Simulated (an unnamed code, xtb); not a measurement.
# Isomers of C5H8F2 in order of energy

6 gas-phase structures of C5H8F2, from a drawn sample of its isomers (lower ones may exist). Each was relaxed with GFN2-xTB; where two conformers were screened, the lower at r2SCAN-D4/def2-SVP is listed:

A. `FCCC1(F)CC1`, a singlet
B. `CC1[C@@H](F)C[C@@H]1F`, a singlet
C. `C/C(F)=C(\C)CF`, a singlet
D. `FC1(F)CCCC1`, a singlet
E. `C/C(=C/F)[C@H](C)F`, a singlet
F. `C=CCC(C)(F)F`, a singlet

Q: Make a reasoned guess at their ranking by r2SCAN-D4/def2-SVP single-point energy.

A: Calculated order at r2SCAN-D4/def2-SVP: D (0.000), F (0.688), C (1.052), E (1.095), B (1.226), A (1.439) eV. Less than 1 kcal/mol parts C and E, so the order within that pair means little.

Energies above the lowest of each column, in eV; the last columns are at B3LYP-D3(BJ)/def2-SVP geometries and were run for some of them only (a dash: not run or not comparable):

| structure | GFN2-xTB | HF/STO-3G | r2SCAN-D4/def2-SVP | B3LYP-D3(BJ)/def2-SVP | CCSD(T)/def2-SVP + ΔMP2/def2-TZVPP |
| --- | --- | --- | --- | --- | --- |
| D | 0.000 | 0.000 | 0.000 | 0.000 | 0.000 |
| F | 1.179 | 2.038 | 0.688 | 0.600 | 0.592 |
| C | 1.134 | 2.093 | 1.052 | – | – |
| E | 1.185 | 2.130 | 1.095 | – | – |
| B | 0.788 | 1.279 | 1.226 | – | – |
| A | 1.218 | 2.213 | 1.439 | – | – |

Every level run on D puts it lowest or level with the lowest. Some further structures that were screened fall inside this span and aren't listed. Flexible structures stand in one conformer each, not always the lowest. Frequencies (GFN2-xTB) were run for D, F alone. ΔMP2 is the change of the MP2 energy from the smaller to the larger basis.

Over these structures GFN2-xTB departs from r2SCAN-D4/def2-SVP by 0.220 eV on average once a common shift is removed. The r2SCAN-D4/def2-SVP energy: about 1.7 s on a shared host (unnamed code).

Hardware used for the timed runs behind this: 4 threads of Arm Neoverse V1. The machines were shared with other jobs. The unnamed code was a development build.
